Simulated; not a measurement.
```yaml
crystal:
  periodic: [false, false, false]
  atoms:
    - {symbol: Cl, position_ang: [-0.396667, -1.946301, 0.821731]}
    - {symbol: C, position_ang: [0.649045, -0.510839, 0.534922]}
    - {symbol: O, position_ang: [0.057238, 0.462704, -0.230492]}
    - {symbol: Si, position_ang: [-1.449678, 0.524264, -0.924546]}
    - {symbol: Cl, position_ang: [-1.231925, 2.405270, -1.805664]}
    - {symbol: H, position_ang: [0.891094, -0.116157, 1.521033]}
    - {symbol: H, position_ang: [1.542195, -0.886942, 0.037317]}
basis:
  gaussian: {orbitals: cc-pVDZ}
magnetization: {spin_polarized: true, initial_magnetization: 4}
hamiltonian: {xc: {name: PBE0}, dispersion: d3bjatm}
output: {forces: true}
```

```sh
$ dft run in.yaml --threads 2 --pin off --events-out ev --progress --plain --max-ram 4352MiB
```

It prints (some lines left out):

```
Functional definition: PBE0
918 factors; integrals over basis functions are off by at most 1.2e-3 eV
mean field evaluation 1: about -36011.5503 eV, gradient 3.3e1 eV
mean field evaluation 2: about -35981.0873 eV, gradient 8.5e1 eV
mean field evaluation 4: about -36016.4330 eV, gradient 6.3e0 eV
mean field evaluation 8: about -36016.8768 eV, gradient 1.1e0 eV
mean field evaluation 16: about -36016.8876 eV, gradient 3.0e-2 eV
mean field evaluation 32: about -36016.8876 eV, gradient 1.6e-5 eV
mean field -36016.88756594 eV, -1323.5962049252 hartree, gradient 1.6e-5 eV, S^2 6.005933; 6 other end points of the search recorded, 0 dependent functions left out
reference -36016.88759179 eV, -1323.5962058751 hartree; 34, 30 occupied and 58, 62 virtual orbitals, 918 factors
Total energy: -36017.06222280 eV, -1323.6026234462 hartree
Atom 0 at    -0.396667    -1.946301     0.821731 Å, force    -3.523858    -4.889536     0.993295 eV/Å
Atom 1 at     0.649045    -0.510839     0.534922 Å, force     1.397604     5.196099    -2.084967 eV/Å
Atom 2 at     0.057238     0.462704    -0.230492 Å, force     2.943859    -0.741717     1.678127 eV/Å
Atom 3 at    -1.449678     0.524264    -0.924546 Å, force    -2.271481    -0.083005    -0.954662 eV/Å
Atom 4 at    -1.231925     2.405270    -1.805664 Å, force    -0.216171     0.433733    -0.320325 eV/Å
Atom 5 at     0.891094    -0.116157     1.521033 Å, force     0.598589     0.322153     0.883025 eV/Å
Atom 6 at     1.542195    -0.886942     0.037317 Å, force     1.071457    -0.237727    -0.194492 eV/Å
Dipole moment:     0.317052    -0.388703     0.341039 e Å
```

In this input the spin is set far too high for this molecule. The calculation finished and met its thresholds. The result belongs to that input, not to the molecule as meant.
